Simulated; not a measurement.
A set of 12 reactions (substitution), with CCSD(T)/CBS values in kJ/mol:

```json
{"reaction": "`C=C(O)CC=O` + `SS` → `C=C(O)SS` + `CC=O`", "ΔE": "-2.2"}
{"reaction": "`C[N](C)[ZnH]` + `CC(=N)N` → `C/N=C(\\C)N` + `C[NH][ZnH]`", "ΔE": "-1.3"}
{"reaction": "`CC#CO` + `C=CS` → `C=CSC#CO` + CH₄", "ΔE": "-0.8"}
{"reaction": "`FC[SiH2]I` + CH₃SH → `CSCF` + `[SiH3]I`", "ΔE": "10.6"}
{"reaction": "`CO[SiH2]N[SiH2]Cl` + `CC(O)(F)F` → `COC(C)(F)F` + `O[SiH2]N[SiH2]Cl`", "ΔE": "4.1"}
{"reaction": "`CCCCOC` + H–F → `CCCF` + `COC`", "ΔE": "54.7"}
{"reaction": "`C[O][In]([CH3])[CH](C)C` + `O[SiH3]` → `CC(C)O[SiH3]` + `C[O][InH][CH3]`", "ΔE": "41.7"}
{"reaction": "`C[SiH](S)Cl` + `ClB(Cl)[SeH]` → `C[Se]B(Cl)Cl` + `S[SiH2]Cl`", "ΔE": "48.4"}
{"reaction": "`C[Si](O)(F)[SiH3]` + `[O]=[Mo]([OH])([OH])([Cl])[Cl]` → `C[O][Mo](=[O])([OH])([Cl])[Cl]` + `O[SiH](F)[SiH3]`", "ΔE": "80.9"}
{"reaction": "`FB(S)[CH2][GeH3]` + NH₃ → `N[CH2][GeH3]` + `FBS`", "ΔE": "116.3"}
{"reaction": "`OC[SiH](F)CF` + `N=CF` → `F/C=N\\CF` + `OC[SiH2]F`", "ΔE": "31.2"}
{"reaction": "`C[SiH2]B(N)F` + `N=CS` → `CSC=N` + `NB(F)[SiH3]`", "ΔE": "30.8"}
```

Gas-phase electronic energies from the program, PBE0-D4/def2-TZVP geometries. CCSD(T)/CBS adds triple-zeta CCSD(T) − MP2 to the extrapolated MP2 energy (def2 sets, frozen cores). This one scheme is used for every species. Double bonds are as drawn, so ΔE can hold a change between cis and trans. DFT in def2-TZVPP. B3LYP here is the variant with VWN-RPA as its local correlation; programs differ in this. def2 core potentials past Kr. For Ge, I, In, Mo, Se outer-core shells are correlated without core-valence functions, which leaves a few kJ/mol of doubt a bond. Scalar relativity is left out up to krypton. One conformer a species, not always the lowest.

Problem. Give the mean, mean absolute and largest difference (level minus CCSD(T)/CBS, kJ/mol) for: r2SCAN-D4, PBE0-D4, B3LYP-D4, ωB97M-V, B2PLYP, PBE, PBE0, MP2/def2-TZVPP, SCS-MP2/def2-TZVPP, CCSD/def2-TZVPP, HF/def2-QZVPP, SCS-MP2/def2-QZVPP, MP2/CBS(def2), CCSD/CBS(def2). (An estimate is asked.)

Solution. Computed: 
```
             level  mean  mean absolute  largest
         r2SCAN-D4  -4.3            5.7    -15.3
           PBE0-D4  -2.9            4.2    -11.5
          B3LYP-D4  -4.8            5.9    -17.9
           ωB97M-V  -1.5            3.5    -15.1
            B2PLYP  -4.3            4.7    -16.2
               PBE  -6.1            6.5    -19.1
              PBE0  -3.7            4.6    -14.0
    MP2/def2-TZVPP   0.0            3.2      7.6
SCS-MP2/def2-TZVPP  -2.1            2.7     -7.2
   CCSD/def2-TZVPP  -0.1            3.6     -8.6
     HF/def2-QZVPP  -4.9           11.4    -35.8
SCS-MP2/def2-QZVPP  -1.4            1.8     -4.7
     MP2/CBS(def2)   1.0            3.9     12.9
    CCSD/CBS(def2)   0.9            2.1      6.0
```

The largest T1 diagnostic in the set is 0.024, for `[O]=[Mo]([OH])([OH])([Cl])[Cl]` (customary mark 0.02).

CCSD(T)/CBS is a level of theory with its own doubt, and the functionals carry their triple-zeta basis error, so these figures describe this set and don't rank the functionals.

Wall times of runs on species here (2 to 20 atoms): PBE0-D4/def2-TZVPP single point (48 runs), 0.15 to 8 s each on 2 to 4 threads, plus one NVIDIA H100 GPU for 4 of the runs; r2SCAN-D4/def2-TZVPP single point (48 runs), 0.5 to 18 s each on 2 to 4 threads, plus one NVIDIA H100 GPU for 4 of the runs; wB97M-V/def2-TZVPP single point (48 runs), 0.55 to 26 s each on 2 to 4 threads, plus one NVIDIA H100 GPU for 4 of the runs; CCSD(T)/def2-QZVPP single point (9 runs), 0.75 s to 5.7 min each on 2 to 4 threads, plus one NVIDIA H100 GPU for one of the runs; PBE0-D4/def2-TZVP relaxation (48 runs), 0.76 s to 7.6 min each on 2 to 4 threads, plus one NVIDIA H100 GPU for 5 of the runs; PBE0-D4/def2-TZVP vibrational analysis (35 runs), 1.2 s to 5 min each on 2 to 4 threads, plus one NVIDIA H100 GPU for one of the runs. They ran on various AMD EPYC, Arm Neoverse and Intel Xeon processors (where recorded). Some hosts and some GPUs were shared, so the times are rough. The program was a development build.
